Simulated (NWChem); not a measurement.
```tsv
	SMILES	formula	geometry optimised at
A	Cl[SiH2]Br	SiH2BrCl	PBE0/def2-SVP
B	[F][Ti](=[S])[Cl]	TiSClF	PBE-D3(BJ)/def2-SVP
C	C1=COB(F)O1	C2H2BFO2	PBE0/def2-SVP
D	F[SiH](C=C)C	C3H7FSi	PBE-D3(BJ)/def2-SVP
```

Problem. Rank by dipole moment, lowest first, as NWChem gives it at PBE0/def2-SVP. Flexible species stand in one conformer each, which need not be the lowest.

Solution. A (1.28 D), D (1.81 D), C (2.43 D), B (2.89 D)
